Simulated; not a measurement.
Ideal-gas functions of CH4OS2Si, SMILES `SS[SiH]1CO1` at 400 K and 1 bar, from a frequency run at PBE0-D4/def2-TZVP.

Molar mass 124.26 g/mol, point group C1 (symmetry number 1), electronic degeneracy 1, moments of inertia 115.205, 282.483, 359.305 u Å². Harmonic wavenumbers (cm⁻¹, unscaled): 85, 119, 198, 248, 276, 471, 528, 607, 724, 746, 769, 829, 893, 1036, 1106, 1137, 1457, 2254, 2685, 3105, 3190.

Use S(trans) = R[1.5 ln M + 2.5 ln T − 1.1517]; rotational temperatures θ = 24.2544 K / I; S(rot) = R[ln(√π/σ · √(T³/θAθBθC)) + 1.5]; for each mode x = 1.438777 ν̃/T, S = R[x/(eˣ − 1) − ln(1 − e⁻ˣ)] and H = RT x/(eˣ − 1); 1 cm⁻¹ = 0.0119627 kJ/mol; R = 8.31446 J/(mol·K).

Q: By hand: the entropy, in J/(mol·K).

A: Translation 175.1. Rotation: θ = 0.2105, 0.0859, 0.0675 K, giving 119.8. Vibration, mode by mode: 18.20, 15.43, 11.31, 9.53, 8.71, 4.86, 4.13, 3.30, 2.37, 2.22, 2.08, 1.76, 1.46, 0.97, 0.79, 0.72, 0.28, 0.02, 0.01, 0.00, 0.00, in all 88.1. Electronic 0.0. Sum 383.0 J/(mol·K).

Q: By hand: H − E and G − E in kJ/mol, counted from the electronic energy.

A: Zero-point energy ½ × 22463 × 0.0119627 = 134.4; thermal vibration 18.9; translation, rotation and pV give 4 RT = 13.3. H − E = 166.6 kJ/mol, and G − E = 166.6 − 400 × 383.0/1000 = 13.4 kJ/mol.

Vibration gives 23 % of the entropy, 33.6 J/(mol·K) of it from the modes under 150 cm⁻¹: soft modes count most, and the harmonic formula is weakest for them. The sum counts one conformer and one mirror image; others add a mixing term.

Wall times of runs on this molecule (9 atoms): PBE0-D4/def2-TZVP relaxation, 49 s; PBE0-D4/def2-TZVP vibrational analysis, 2.8 min. They ran on 4 threads (processor not recorded). The program was a development build.
